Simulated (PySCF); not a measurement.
Consider 3-(trifluoromethyl)benzonitrile, `N#Cc1cccc(C(F)(F)F)c1` (C8H4F3N). Optimised structure (Å), atoms numbered from 1:
```
N     3.3420   -1.9735   -1.2936
C     2.4950   -1.2964   -0.8849
C     1.4494   -0.4580   -0.3773
C     1.7566    0.8041    0.1496
C     0.7377    1.6123    0.6441
C    -0.5827    1.1717    0.6167
C    -0.8855   -0.0873    0.0916
C    -2.3256   -0.5266    0.0245
F    -2.4425   -1.8447   -0.1501
F    -2.9635    0.0669   -0.9947
F    -2.9899   -0.2050    1.1406
C     0.1217   -0.9065   -0.4071
H     2.7945    1.1414    0.1692
H     0.9755    2.5945    1.0570
H    -1.3826    1.8038    1.0078
H    -0.1141   -1.8900   -0.8155
```

Energies: ωB97X-D3(BJ)/ma-def2-SVP (PySCF, density fitting, integration grid level 2) on PBE0-D3(BJ)/ma-def2-SVP structures. The prefix ma- adds one diffuse s and one diffuse p function on all atoms but H. Zero-point and thermal terms (298.15 K, 1 bar) come from unscaled GFN2-xTB harmonic frequencies, with soft modes damped to free rotors in the entropy. These were taken at the GFN2-xTB minima.

Task: What are the vertical and the adiabatic electron affinity for forming the radical anion?

Result: 0.47 eV vertical and 0.81 eV adiabatic, the latter with zero-point energy.

Task: Where does the unpaired spin of the relaxed radical anion sit?

Result: C6 (aromatic carbon) 0.43, C4 (aromatic carbon) 0.27, C3 (aromatic carbon) 0.23, N1 (nitrile nitrogen) 0.18 (intrinsic atomic orbital populations).

Task: What reduction potential follows in dichloromethane (IEF-PCM), on the absolute scale?

Result: In the gas phase −ΔG of reduction is 0.833 eV, and solvation is -27.6 kJ/mol for the parent and -175.5 kJ/mol for the product, so the absolute potential is 2.37 V. The solvent is electrostatics only, on gas-phase structures; the absolute scale refers to an electron at rest in vacuum.

Known limits: ma-def2-SVP is a small basis, whose errors can reach tens of kJ/mol.

Run time: the PySCF run behind this (16 atoms in its input) took 19 min on one thread of Arm Neoverse V1, with a peak memory of 1.4 GiB. The host was shared with other jobs.
